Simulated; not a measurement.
**Ligand exchange: NaI + SiH3(OH) → NaOH + SiH3I**

Species: NaI, singlet; SiH3(OH) (silanol), singlet; NaOH `[OH][Na]`, singlet; SiH3I `[SiH3]I`, singlet. The partners trade I for OH: Na–I and Si–OH bonds give way to Na–OH and Si–I.

Shapes, held fixed at every level: PBE0-D4/def2-TZVP. Programs: an electronic-structure code. The zero-point and thermal change to 298 K, harmonic and unscaled (PBE0-D4/def2-TZVP), is -4.9 kJ/mol.

| level | kind | ΔH(298 K) (kJ/mol) | less CCSD(T)/def2-TZVPP | core time (sum over the molecules) |
| --- | --- | --- | --- | --- |
| HF/def2-SVP | Hartree–Fock | +228.1 | +43.7 | – |
| HF/def2-TZVPP | Hartree–Fock | +229.1 | +44.7 | – |
| PBE-D4/def2-TZVPP | GGA | +165.7 | -18.7 | 7.9 s |
| r2SCAN-D4/def2-TZVPP | meta-GGA | +181.9 | -2.5 | 14 s |
| B3LYP-D4/def2-TZVPP | global hybrid | +180.7 | -3.7 | 10 s |
| PBE0-D4/def2-TZVPP | global hybrid | +181.1 | -3.3 | 8.4 s |
| r2SCAN0-D4/def2-TZVPP | global hybrid | +191.4 | +7.0 | 14 s |
| CCSD(T)/def2-TZVPP | coupled cluster or CI | +184.4 | 0.0 | 47 s |

The highest level, CCSD(T)/def2-TZVPP, gives ΔH(298 K) = +184.4 kJ/mol; the levels span +165.7 to +229.1. The column of differences is taken from that level and isn't an error. No measured value is set beside it here. For atoms past krypton def2 sets carry core potentials with scalar relativity. Outer-core shells of I, Na are correlated, in sets that cover them unevenly. Core time is wall time times threads, on shared x86 and Arm servers, and rough.

Time and hardware: 32 timed runs behind this (inputs of 2 to 6 atoms) took 0.31 to 46 s of wall time each (median 1.2 s), on 2 threads of AMD EPYC 7R13 (where recorded). Of these: CCSD(T)/def2-SVP single point (4 runs), 0.31 to 1.1 s each; PBE0-D4/def2-TZVP vibrational analysis (4 runs), 5.5 to 46 s each. Each time covers all that its run computed. Some hosts were shared, and the program was a development build.
